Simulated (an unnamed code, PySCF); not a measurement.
Al(Me)(PH2)2 (CH₇AlP₂), SMILES [CH3][Al]([PH2])[PH2]. Atoms are numbered in the order given.

```xyz
11

Al     0.3406    -0.1512    -0.1385
C      2.1275    -0.6705    -0.7698
H      2.0792    -1.6405    -1.2985
H      2.8500    -0.7870     0.0554
H      2.5382     0.0619    -1.4862
P     -0.2644    -0.4257     2.1065
H      0.2471    -1.7542     2.2107
H     -1.6100    -0.8237     1.8523
P     -1.0805     1.1045    -1.5124
H     -2.2800     0.4272    -1.1431
H     -0.8449     0.3221    -2.6828
```
Charge 0, spin multiplicity 1.

Geometry optimised at TPSSh-D3(BJ)/def2-SVP. The structure was generated by enumeration; whether it is a known compound was not checked. The values are those of a single conformer.

Vertical ionisation energy (IE) and electron affinity (EA) in eV. Rows of orbital energies are one-electron estimates. Where ΔSCF, EOM or ADC give a negative EA the extra electron is unbound and the value depends on the basis.

```csv
level,IE,EA
"−ε(HOMO), −ε(LUMO), r2SCAN/def2-TZVP (PySCF)",6.01,1.73
"−ε(HOMO), −ε(LUMO), PBE/def2-TZVP (PySCF)",5.78,1.96
"ΔSCF, PBE0/def2-SVPD (unnamed code), final states of multiplicity 2 and 2",…,…
"ΔSCF, PBE/def2-SVPD (unnamed code), final states of multiplicity 2 and 2",8.38,-0.20
```

Some entries are withheld; supply them. (Estimate from the structure and the level; the computed values follow.)


- ΔSCF, PBE0/def2-SVPD (unnamed code), final states of multiplicity 2 and 2, IE: 8.60
- ΔSCF, PBE0/def2-SVPD (unnamed code), final states of multiplicity 2 and 2, EA: -0.21

What vertical singlet–triplet gap does ΔSCF give with PBE0/def2-SVPD (unnamed code) and with PBE/def2-SVPD (unnamed code)? (An estimate is asked for; the answer gives what the named calculation found.)

3.90 and 3.65 eV (triplet above singlet where positive).
